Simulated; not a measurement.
Geometry optimisation, RKS PBE-D4/def2-SVP.

Input:

```yaml
crystal:
  periodic: [false, false, false]
  atoms:
    - { symbol: Sn, position_ang: [0.198888, 0.169471, -1.181707] }
    - { symbol: "N", position_ang: [1.368612, -0.095194, 1.865929] }
    - { symbol: C, position_ang: [0.313828, -0.534874, 2.759232] }
    - { symbol: H, position_ang: [-0.468081, -1.036239, 2.155479] }
    - { symbol: H, position_ang: [0.662324, -1.248968, 3.547862] }
    - { symbol: H, position_ang: [-0.142408, 0.337136, 3.274582] }
    - { symbol: C, position_ang: [2.534201, 0.497389, 2.487574] }
    - { symbol: H, position_ang: [3.021168, -0.161137, 3.252096] }
    - { symbol: H, position_ang: [3.290472, 0.751494, 1.718649] }
    - { symbol: H, position_ang: [2.249924, 1.440392, 3.001141] }
    - { symbol: H, position_ang: [1.61053, -0.856327, 1.197446] }
    - { symbol: H, position_ang: [-1.19963, 1.26637, -0.750321] }
    - { symbol: O, position_ang: [-0.686015, -1.502916, -0.384463] }
    - { symbol: H, position_ang: [-1.569612, -1.271199, -0.038098] }
basis:
  gaussian: { orbitals: def2-SVP }
hamiltonian:
  xc: pbe
  dispersion: d4
relax:
  f_tol: 0.03
  max_steps: 50
```

Launched with:

```bash
$ dft run input.yaml --threads 4 --pin off --max-ram 5120MiB --backend cpu --events-out ev --progress --plain --runs-dir out
```

Where does it end, and by what steps?

It converged. After 16 steps the energy has fallen by 0.559 eV; H12 moved furthest, 1.41 Å. Joined: Sn1–N2 (3.28 → 2.48 Å).

```
step  energy less start (eV)  largest force component (eV/Å)  accepted
   0                  0.0000                           1.054       yes
   1                 -0.1407                           0.552       yes
   2                 -0.2444                           0.294       yes
   3                 -0.3357                           0.796       yes
   4                 -0.3997                           0.860       yes
   5                 -0.4460                           0.760       yes
   6                 -0.4855                           0.491       yes
   7                 -0.5023                           0.601       yes
   8                 -0.5264                           0.214       yes
   9                 -0.5387                           0.226       yes
  10                 -0.5463                           0.180       yes
  11                 -0.5509                           0.159       yes
  12                 -0.5556                           0.047       yes
  13                 -0.5576                           0.121       yes
  14                 -0.5585                           0.078       yes
  15                 -0.5588                           0.040       yes
  16                 -0.5590                           0.004       yes
```

```xyz
14
Properties=species:S:1:pos:R:3
Sn 0.622 0.020 -0.600
N 1.421 -0.445 1.701
C 0.284 -0.786 2.564
H -0.365 -1.497 2.013
H 0.604 -1.212 3.541
H -0.304 0.135 2.753
C 2.272 0.631 2.216
H 2.681 0.409 3.228
H 3.117 0.806 1.521
H 1.676 1.564 2.274
H 1.992 -1.290 1.553
H -0.180 1.464 0.203
O -0.954 -1.278 -0.232
H -1.681 -0.766 0.171
```

Whether the end is a true minimum wasn't checked by a vibrational analysis.

The run took 33 s on 4 threads of Arm Neoverse V1, on a shared host, peak memory 0.18 GiB.
